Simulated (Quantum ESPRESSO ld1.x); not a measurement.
All-electron atom: Rn I in [Rn]. Calculated with ld1.x of Quantum ESPRESSO 7.5: scalar-relativistic Kohn-Sham, PW91, spin-unpolarised, spherical densities, point nucleus.

Unscreened Slater integrals over Kohn-Sham orbitals (hartree).

\begin{tabular}{lr}
integral & value \\ \hline
F0(6p,6p) & 0.36482 \\
F2(6p,6p) & 0.19512 \\
F0(6p,6s) & 0.41004 \\
G1(6p,6s) & 0.24605 \\
F0(6p,5d) & 0.45550 \\
F2(6p,5d) & 0.13807 \\
G1(6p,5d) & 0.045401 \\
G3(6p,5d) & 0.040440 \\
F0(6p,5p) & 0.46542 \\
F2(6p,5p) & 0.11011 \\
G0(6p,5p) & 0.017899 \\
G2(6p,5p) & 0.024363 \\
F0(6s,6s) & 0.48357 \\
F0(6s,5d) & 0.57479 \\
G2(6s,5d) & 0.10731 \\
F0(6s,5p) & 0.59445 \\
G1(6s,5p) & 0.047167 \\
F0(5d,5d) & 0.83686 \\
F2(5d,5d) & 0.44154 \\
F4(5d,5d) & 0.29784 \\
F0(5d,5p) & 0.91730 \\
F2(5d,5p) & 0.47273 \\
G1(5d,5p) & 0.58317 \\
G3(5d,5p) & 0.36554 \\
F0(5p,5p) & 1.0317 \\
F2(5p,5p) & 0.55738 \\
\end{tabular}

Time and hardware: the calculation behind this took 0.76 s (wall time) on one thread (processor not recorded).
